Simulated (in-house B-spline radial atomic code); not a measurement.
Atomic self-consistent-field run: an ion of nuclear charge 64.5 with 63 electrons. Computed with a radial B-spline atomic code at the basis-set limit: Dirac-Hartree-Fock, average of configuration, Fermi nucleus of rms radius 5.1569 fm.

Command:
```bash
python run_scf.py task.json out
```
Settings (nuclear radius in fm, mass in u):
```
Z                64.5
configuration    [Xe] 4f7 5d1 6s1
hamiltonian      dirac
method           hf
spin_polarised   False
nucleus          fermi
rms_radius       5.1569
atomic_mass      157.92411
speed_of_light   137.035999084
```

Output (hartree, bohr):
```
 radial grid: 81 intervals, B-splines of order 8, outer radius 60 bohr

 iter        energy (Eh)    residual
    1      -11452.851568    7.06e-01
    2      -11468.573198    1.02e+00
    3      -11490.007175    2.37e-01
    4      -11491.384706    7.17e-02
    5      -11491.539809    1.75e-02
    6      -11491.551388    8.31e-03
    7      -11491.552785    2.24e-03
    8      -11491.552870    6.69e-04
    9      -11491.552885    2.94e-05
   10      -11491.552885    1.75e-06
   11      -11491.552885    1.23e-07

 total energy                    -11491.55289
 kinetic                           12546.4841
 electron-nucleus                 -28222.9185
 electron-electron                  4184.8816

 orbital      occ     eigenvalue          <r>       <r^2>       <1/r>     <1/r^3>       r_max    small
 1s1/2      2.000     -1890.3076    0.0217019 0.000642974     72.3646           -     0.01378  5.78e-02
 2s1/2      2.000      -317.7130    0.0917674   0.0100059     17.3015           -     0.07834  1.28e-02
 2p1/2      2.000      -301.0832    0.0767613  0.00728703     17.2366           -     0.05927  1.28e-02
 2p3/2      4.000      -274.5229    0.0836136  0.00851345     15.2105     10145.3     0.06511  1.19e-02
 3s1/2      2.000       -72.9310     0.240622   0.0663054     6.32717           -      0.2217  4.09e-03
 3p1/2      2.000       -65.7086     0.230678   0.0619002     6.22961           -      0.2094  4.02e-03
 3p3/2      4.000       -60.1350     0.243552   0.0688072     5.72004     2175.06      0.2215  3.76e-03
 3d3/2      4.000       -47.8466     0.216135   0.0549606     5.58234     363.735      0.1762  3.62e-03
 3d5/2      6.000       -46.6470     0.220159   0.0568921     5.45555     323.163      0.1797  3.54e-03
 4s1/2      2.000       -16.0310     0.546398    0.336717     2.62249           -        0.51  1.28e-03
 4p1/2      2.000       -13.1372     0.558747    0.354919     2.51364           -      0.5148  1.20e-03
 4p3/2      4.000       -11.8810     0.586484    0.390853      2.3505     476.361      0.5399  1.12e-03
 4d3/2      4.000        -7.0635     0.622513     0.44907      2.1272     67.7487      0.5483  9.44e-04
 4d5/2      6.000        -6.8322     0.632776    0.463812     2.08462     59.3594      0.5568  9.19e-04
 5s1/2      2.000        -2.7698      1.32612     1.97418    0.996319           -       1.189  2.62e-04
 5p1/2      2.000        -1.8612      1.47013      2.4445    0.890582           -       1.288  2.15e-04
 5p3/2      4.000        -1.6772      1.55559     2.73727    0.833013     62.8155       1.359  1.93e-04
 4f5/2      3.000        -1.3047     0.794805    0.797609     1.60543     9.02722      0.5568  5.80e-04
 4f7/2      4.000        -1.2742     0.803644    0.816335      1.5888     8.72633      0.5618  5.70e-04
 5d3/2      0.400        -0.6465      2.27976     6.05778     0.56209     4.38245       1.822  8.96e-05
 5d5/2      0.600        -0.6362      2.32321     6.28369    0.549948     3.77083       1.861  8.58e-05
 6s1/2      1.000        -0.5549      3.55755     14.1228    0.350575           -        3.17  3.71e-05
```


For the Dirac Hamiltonian the kinetic term is c α·p + (β - 1)c².

The run behind this took 1.4 s on one thread (processor not recorded).
